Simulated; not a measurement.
Relaxations of different proposals for one formula. MoF3Cl3. Multiplicity 1 throughout.

The numbers are results of B3LYP (VWN5)-D3(BJ)/def2-TZVP with def2 ECPs, restricted, not measurements.

|  | start | first stationary point | final structure | point group | ΔE (kcal/mol) |
|---|---|---|---|---|---|
| A | trigonal prismatic | first-order saddle (C3v; trigonal prismatic; against the end: sorted bond angles differing by up to 45°) | same bonds, octahedral, trans Cl/F, Cl/F, Cl/F; against D: sorted bond angles differing by up to 91° | C3v | 1.2 |
| B | trigonal prismatic | first-order saddle (C3v; trigonal prismatic; against the end: sorted bond angles differing by up to 45°) | same bonds, octahedral, trans Cl/F, Cl/F, Cl/F; against D: sorted bond angles differing by up to 91° | C3v | 1.2 |
| C | pentagonal pyramidal, Cl at the apex | minimum | same bonds, octahedral, trans Cl/F, Cl/F, Cl/F; against D: sorted bond angles differing by up to 91° | C3v | 1.2 |
| D | octahedral, trans Cl/Cl, Cl/F, F/F | minimum | same bonds, octahedral, trans Cl/Cl, Cl/F, F/F | C2v | 0.0 |
| E | pentagonal pyramidal, F at the apex | minimum | same bonds, octahedral, trans Cl/F, Cl/F, Cl/F; against D: sorted bond angles differing by up to 91° | C3v | 1.2 |
| F | octahedral, trans Cl/Cl, Cl/F, F/F | minimum | same bonds, octahedral, trans Cl/Cl, Cl/F, F/F | C2v | 0.0 |

A symmetric start tends to keep its symmetry and may stop on a saddle point; such points were followed down their imaginary modes. ΔE is the electronic energy of the final structure above the lowest one found. Bonds are judged by distance (1.2 times the sum of covalent radii, 1.32 for bridging hydrogen, 1.5 where pieces are held stiffly; atoms across a flat four-ring of two O, N, S or halogen bridges, and doubly bridged s-block atoms, are not joined). An optimiser finds the nearest stationary point, so a lower structure may exist.
